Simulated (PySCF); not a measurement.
Order these species by their calculated properties.

All species are isolated and taken at one optimised geometry, non-relativistic unless stated; the electronic structure was computed with PySCF and density fitting.

Dipoles, sizes and rotational constants follow the conformer. The torsions of the flexible species, by atom-mapped SMILES:
- `[CH3:1][CH2:2][N:3]([CH2:4][CH3:5])[CH:6]([CH3:7])[CH3:8]`: C1–C2–N3–C4 -79°, C2–N3–C4–C5 135°, C2–N3–C6–C7 -74°
- `[F:1][CH:2]([F:3])[O:4][C@@H:5]1[O:6][C@@H:7]1[CH:8]1[CH2:9][CH2:10]1`: F1–C2–O4–C5 164°, C2–O4–C5–O6 -64°, O6–C7–C8–C9 179°
- `[CH3:1][CH2:2][Si@@H:3]([O:4][CH3:5])[O:6][SiH2:7][CH3:8]`: C1–C2–Si3–O4 -58°, C2–Si3–O4–C5 169°, C2–Si3–O6–Si7 -57°, Si3–O6–Si7–C8 -49°
- `[O:1]=[P@@H:2]1[CH2:3][C@@H:4]1[c:5]1[cH:6][cH:7][cH:8][cH:9][cH:10]1`: C3–C4–C5–C6 -39°
- `[CH3:1][CH2:2][CH2:3][NH:4][CH2:5][CH:6]([CH3:7])[CH3:8]`: C1–C2–C3–N4 177°, C2–C3–N4–C5 178°, C3–N4–C5–C6 -178°, N4–C5–C6–C7 -60°
- `[O:1]=[C:2]([F:3])/[C:4](=[CH:5]/[SiH3:6])[C:7]([F:8])([F:9])[F:10]`: O1–C2–C4–C5 171°, C2–C4–C7–F8 73°
- `[CH3:1][O:2][c:3]1[n:4][cH:5][n:6][n:7][c:8]1[O:9][SiH3:10]`: C1–O2–C3–N4 0°, N7–C8–O9–Si10 0°
- `[OH:1][CH2:2][c:3]1[n:4][cH:5][n:6][n:7][c:8]1[O:9][SiH3:10]`: O1–C2–C3–N4 0°, N7–C8–O9–Si10 0°, H–O1–C2–C3 0°
- `[OH:1][CH2:2][c:3]1[cH:4][cH:5][o:6][cH:7]1`: O1–C2–C3–C4 -86°, H–O1–C2–C3 54°
- `[CH3:1][O:2][c:3]1[cH:4][cH:5][cH:6][o:7]1`: C1–O2–C3–C4 180°
- `[CH3:1][C@H:2]([C:3]#[N:4])[CH2:5][NH:6][SiH2:7][PH2:8]`: C1–C2–C5–N6 -62°, C2–C5–N6–Si7 -77°, C5–N6–Si7–P8 176°, H–P8–Si7–N6 88°, H–P8–Si7–N6 -179°

The conformers of `O=C1[SiH2][SiH2][SiH2][C@@H]1C(F)F`, `C1=CP(c2ccco2)CC1` and `O=[PH]1Cc2ccccc2C1` aren't listed.

Problem. Rank by dipole moment, lowest first (PBE0/pcSseg-1 at GFN2-xTB geometries).
A. `CC[Si@@H](OC)O[SiH2]C`
B. `c1(ccccc1)[C@H]1C[P@H]1=O`
C. `CCN(CC)C(C)C`
D. `FC(F)O[C@@H]1O[C@@H]1C1CC1`
E. `O=C1C=CC(Cl)=CC1=O`
F. `O=C(F)/C(=C/[SiH3])C(F)(F)F`
G. `CC(C)CNCCC`

Solution. C (0.63 D), G (0.95 D), A (1.24 D), D (2.75 D), B (3.58 D), F (3.98 D), E (4.45 D).

Problem. Give the two extremes of that set in atomic units.

Solution. `CCN(CC)C(C)C`: 0.25 au; `O=C1C=CC(Cl)=CC1=O`: 1.75 au.

Problem. Rank by HOMO–LUMO gap, lowest first (PBE0/pcSseg-1 at GFN2-xTB geometries).
A. `O=C1[SiH2][SiH2][SiH2][C@@H]1C(F)F`
B. `C1=CP(c2ccco2)CC1`
C. `O=[P@@H]1C[C@@H]1c1ccccc1`
D. `COC1=NC=NN=C1O[SiH3]`
E. `OCc1ncnnc1O[SiH3]`
F. `CC[Si@@H](OC)O[SiH2]C`
G. `c12ccccc1C[PH](C2)=O`

Solution. E (5.15 eV), A (5.37 eV), D (5.53 eV), B (6.11 eV), C (6.35 eV), G (6.66 eV), F (8.60 eV).

Problem. Rank by HOMO energy, lowest first (PBE0/pcSseg-1 at GFN2-xTB geometries).
A. `COC1=NC=NN=C1O[SiH3]`
B. `C1=CP(c2ccco2)CC1`
C. `COc1ccco1`
D. `O=C(F)/C(=C/[SiH3])C(F)(F)F`
E. `CC[Si@@H](OC)O[SiH2]C`
F. `OCc1ccoc1`

Solution. D (-9.36 eV), E (-7.81 eV), A (-7.06 eV), F (-6.76 eV), B (-6.46 eV), C (-5.83 eV).

Problem. Rank by smallest rotational constant, highest first (GFN2-xTB).
A. `COc1ccco1`
B. `C1[C@@H]([P@@H]1=O)c1ccccc1`
C. `c1(cocc1)CO`
D. `C(C)(C)N(CC)CC`
E. `C[C@H](C#N)CN[SiH2]P`

Solution. A (1.718 GHz), C (1.618 GHz), D (1.204 GHz), B (0.642 GHz), E (0.489 GHz).

Run times: 15 timed runs behind this (PBE0/pcSseg-1 NMR shielding; inputs of 12 to 25 atoms) took 9.2 s to 1.9 min of wall time each (median 44 s), on one thread of various Arm Neoverse and Intel Xeon processors (where recorded). Some hosts were shared with other jobs.
